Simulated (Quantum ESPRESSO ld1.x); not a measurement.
Input (ld1.x (Quantum ESPRESSO 7.5)):

```
 &input
    atom='U',
    iswitch=1,
    rel=1,
    lsd=1,
    dft='PZ',
    config='[Kr] 4d10 4f14 5s2 5p3',
    verbosity='high',
    prefix='ld1',
    max_out_wfc=37,
    file_charge='ld1.rho',
 /
```

Command: `OMP_NUM_THREADS=1 ld1.x < ld1.in > ld1.out`

It prints:

```
     Program LD1 v.7.5 starts

     --------------------------- All-electron run ----------------------------

     scalar relativistic calculation

     atomic number is 92.00
     dft =PZ   lsd =1 sic =0 latt =0  beta=0.20 tr2=1.0E-14
     Exchange-correlation= PZ
                           (   1   1   0   0   0   0   0)
     mesh =2141 r(mesh) =  99.30654 a.u. xmin = -8.00 dx = 0.00800
     1 Ry =  13.60569312 eV, c = 137.03599908

     n l     nl                  e(Ry)          e(Ha)          e(eV)
     1 0     1S 1( 1.00)   -8581.428919867   -4290.714459934-116756.2884405
     2 0     2S 1( 1.00)   -1647.764832599    -823.882416299 -22418.9826512
     2 1     2P 1( 3.00)   -1377.618380641    -688.809190320 -18743.4529276
     3 0     3S 1( 1.00)    -454.503329928    -227.251664964  -6183.8328304
     3 1     3P 1( 3.00)    -379.508919715    -189.754459857  -5163.4818991
     4 0     4S 1( 1.00)    -152.952334968     -76.476167484  -2081.0225320
     4 1     4P 1( 3.00)    -128.259223504     -64.129611752  -1745.0556352
     3 2     3D 1( 5.00)    -314.777372611    -157.388686306  -4282.7643338
     4 2     4D 1( 5.00)    -103.574127477     -51.787063738  -1409.1977939
     4 3     4F 1( 7.00)     -77.499332695     -38.749666347  -1054.4321379
     5 0     5S 1( 1.00)     -69.320752468     -34.660376234   -943.1568851
     5 1     5P 1( 3.00)     -60.559020994     -30.279510497   -823.9474555
     1 0     1S 2( 1.00)   -8581.351438466   -4290.675719233-116755.2342523
     2 0     2S 2( 1.00)   -1647.719100652    -823.859550326 -22418.3604364
     2 1     2P 2( 3.00)   -1377.557041759    -688.778520879 -18742.6183696
     3 0     3S 2( 1.00)    -454.453175581    -227.226587790  -6183.1504457
     3 1     3P 2( 3.00)    -379.454721111    -189.727360555  -5162.7444895
     4 0     4S 2( 1.00)    -152.869737398     -76.434868699  -2079.8987348
     4 1     4P 2( 3.00)    -128.166567258     -64.083283629  -1743.7949827
     3 2     3D 2( 5.00)    -314.725477050    -157.362738525  -4282.0582587
     4 2     4D 2( 5.00)    -103.469070177     -51.734535088  -1407.7684165
     4 3     4F 2( 7.00)     -77.388739825     -38.694369912  -1052.9274452
     5 0     5S 2( 1.00)     -68.869080580     -34.434540290   -937.0115760
     5 1     5P 2( 0.00)     -60.073423682     -30.036711841   -817.3405675

     final scf error:  4.8E-15 reached in  25 iterations

     Etot =  -55325.529648 Ry,  -27662.764824 Ha, -752742.178259 eV
     Total magnetization:    3.00 Bohr mag.

     Ekin =   65236.293086 Ry,   32618.146543 Ha,  887584.984208 eV
     Encl = -136738.528609 Ry,  -68369.264304 Ha,-1860422.458339 eV
     Eh   =   17036.674115 Ry,    8518.337057 Ha,  231795.759840 eV
     Exc  =    -859.968240 Ry,    -429.984120 Ha,  -11700.463968 eV

     normalization and overlap integrals

     s(1S/1S) =  1.000000  <r> =   0.0136  <r2> =    0.0003  r(max) =   0.0081
     s(1S/2S) = -0.054197
     s(1S/3S) = -0.023707
     s(1S/4S) = -0.012117
     s(1S/5S) = -0.006594
     s(2S/2S) =  1.000000  <r> =   0.0573  <r2> =    0.0039  r(max) =   0.0481
     s(2S/3S) = -0.015623
     s(2S/4S) = -0.007588
     s(2S/5S) = -0.004078
     s(2P/2P) =  1.000000  <r> =   0.0534  <r2> =    0.0035  r(max) =   0.0413
     s(2P/3P) = -0.011768
     s(2P/4P) = -0.005463
     s(2P/5P) = -0.002934
     s(3S/3S) =  1.000000  <r> =   0.1477  <r2> =    0.0250  r(max) =   0.1362
     s(3S/4S) = -0.005644
     s(3S/5S) = -0.002908
     s(3P/3P) =  1.000000  <r> =   0.1519  <r2> =    0.0268  r(max) =   0.1395
     s(3P/4P) = -0.004643
     s(3P/5P) = -0.002389
     s(4S/4S) =  1.000000  <r> =   0.3184  <r2> =    0.1143  r(max) =   0.3031
     s(4S/5S) = -0.002137
     s(4P/4P) =  1.000000  <r> =   0.3421  <r2> =    0.1327  r(max) =   0.3231
     s(4P/5P) = -0.001798
     s(3D/3D) =  1.000000  <r> =   0.1381  <r2> =    0.0223  r(max) =   0.1142
     s(3D/4D) = -0.003430
     s(4D/4D) =  1.000000  <r> =   0.3529  <r2> =    0.1430  r(max) =   0.3257
     s(4F/4F) =  1.000000  <r> =   0.3442  <r2> =    0.1375  r(max) =   0.2820
     s(5S/5S) =  1.000000  <r> =   0.6228  <r2> =    0.4317  r(max) =   0.6128
     s(5P/5P) =  1.000000  <r> =   0.6764  <r2> =    0.5104  r(max) =   0.6638
     s(1S/1S) =  1.000000  <r> =   0.0136  <r2> =    0.0003  r(max) =   0.0081
     s(1S/2S) = -0.054196
     s(1S/3S) = -0.023707
     s(1S/4S) = -0.012118
     s(1S/5S) = -0.006621
     s(2S/2S) =  1.000000  <r> =   0.0573  <r2> =    0.0039  r(max) =   0.0481
     s(2S/3S) = -0.015623
     s(2S/4S) = -0.007589
     s(2S/5S) = -0.004094
     s(2P/2P) =  1.000000  <r> =   0.0534  <r2> =    0.0035  r(max) =   0.0413
     s(2P/3P) = -0.011767
     s(2P/4P) = -0.005465
     s(2P/5P) = -0.002940
     s(3S/3S) =  1.000000  <r> =   0.1477  <r2> =    0.0250  r(max) =   0.1362
     s(3S/4S) = -0.005644
     s(3S/5S) = -0.002919
     s(3P/3P) =  1.000000  <r> =   0.1519  <r2> =    0.0268  r(max) =   0.1395
     s(3P/4P) = -0.004645
     s(3P/5P) = -0.002394
     s(4S/4S) =  1.000000  <r> =   0.3183  <r2> =    0.1142  r(max) =   0.3031
     s(4S/5S) = -0.002145
     s(4P/4P) =  1.000000  <r> =   0.3419  <r2> =    0.1325  r(max) =   0.3231
     s(4P/5P) = -0.001802
     s(3D/3D) =  1.000000  <r> =   0.1381  <r2> =    0.0223  r(max) =   0.1142
     s(3D/4D) = -0.003433
     s(4D/4D) =  1.000000  <r> =   0.3525  <r2> =    0.1426  r(max) =   0.3257
     s(4F/4F) =  1.000000  <r> =   0.3435  <r2> =    0.1368  r(max) =   0.2820
     s(5S/5S) =  1.000000  <r> =   0.6216  <r2> =    0.4302  r(max) =   0.6079
     s(5P/5P) =  1.000000  <r> =   0.6758  <r2> =    0.5098  r(max) =   0.6638

     ------------------------ End of All-electron run ------------------------
```

Run on one thread of a shared host, so times are rough (Intel(R) Xeon(R) Processor @ 2.60GHz): 0.76 s of CPU time, 0.83 s wall, 25 iterations on 2141 mesh points.
